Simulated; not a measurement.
Program: an electronic-structure code.

Input file:

```yaml
crystal:
  periodic: [false, false, false]
  atoms:
    - { symbol: Ge, position_ang: [-0.036406, -0.01307, 0.011793] }
    - { symbol: C, position_ang: [0.004259, -0.001912, 1.965273] }
    - { symbol: H, position_ang: [-1.019663, -0.085013, 2.362693] }
    - { symbol: H, position_ang: [0.601546, -0.849008, 2.332196] }
    - { symbol: H, position_ang: [0.454315, 0.934388, 2.325532] }
    - { symbol: Cl, position_ang: [2.026443, 0.156453, -0.700055] }
    - { symbol: H, position_ang: [-0.804476, 1.193041, -0.563909] }
    - { symbol: H, position_ang: [-0.592517, -1.334878, -0.553722] }
basis:
  gaussian: { orbitals: def2-SVP }
hamiltonian:
  xc: b3lyp
  dispersion: d4
md:
  timestep: 0.25
  n_steps: 25
  ensemble: npt_langevin
  temperature: 300.0
  initial_velocities: maxwell_boltzmann
  seed: 910584
  friction: 0.005
  pressure: 1.0
```

Command:

```bash
$ dft run input.yaml --threads 2 --pin off --max-ram 3072MiB --backend cpu --events-out ev --progress --plain --runs-dir out
```

Task: What happens when this is run?

Result: The input was rejected before any iteration.

```
Error: invalid value for `basis.gaussian`: such a run doesn't read md.pressure; remove what it names
```

Time and hardware: the B3LYP-D4/def2-SVP dynamics run behind this (8 atoms in its input) lasted 0.02 s of wall time on 2 threads of Arm Neoverse V2. The host was shared, and the program was a development build.
